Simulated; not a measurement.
Ionisation ladder of aluminium, from Al I to Al VIII. Each ion is in the ground configuration listed by NIST, and IE = E(next ion) - E(this ion). Calculated with a radial shooting solver on a logarithmic mesh with Libxc functionals: non-relativistic Kohn-Sham, TPSS, spin-polarised, spherical densities, point nucleus; open shells are filled with parallel spins first; meta-GGA in the generalised Kohn-Sham scheme.

species	configuration	E (hartree)	IE, Delta-SCF (eV)	<r> HOMO (bohr)	IE, NIST (eV)	kind	error (eV)
Al I	[Ne] 3s2 3p1	-242.38050	5.940	3.35	5.986	exp.	-0.046
Al II	[Ne] 3s2	-242.16221	18.627	2.39	18.829	exp.	-0.202
Al III	[Ne] 3s1	-241.47769	28.505	2.20	28.448	exp.	+0.058
Al IV	[Ne]	-240.43013	120.68	0.598	119.99	exp.	+0.7
Al V	[He] 2s2 2p5	-235.99529	154.38	0.569	153.83	semi-emp.	+0.6
Al VI	[He] 2s2 2p4	-230.32194	189.50	0.545	190.49	semi-emp.	-1.0
Al VII	[He] 2s2 2p3	-223.35776	242.98	0.511	241.8	semi-emp.	+1.2
Al VIII	[He] 2s2 2p2	-214.42832	285.87	0.491	284.6	semi-emp.	+1.2

Reference values: NIST Atomic Spectra Database (exp. = measured, semi-emp. = semi-empirical, theory = theoretical value adopted there). The ionisation energy per charge of the ion left behind rises most, in proportion, at Al IV ([Ne]), from 9.502 to 30.170 eV. Against the entries that are not theoretical the mean signed error is 0.0 % and the largest -1.1 %. Open shells are spherical and high-spin; term and fine-structure splittings are not resolved.

Time and hardware: 9 timed runs behind this needed 0.12 to 0.18 s of wall time each (median 0.13 s), on one thread (processor not recorded).
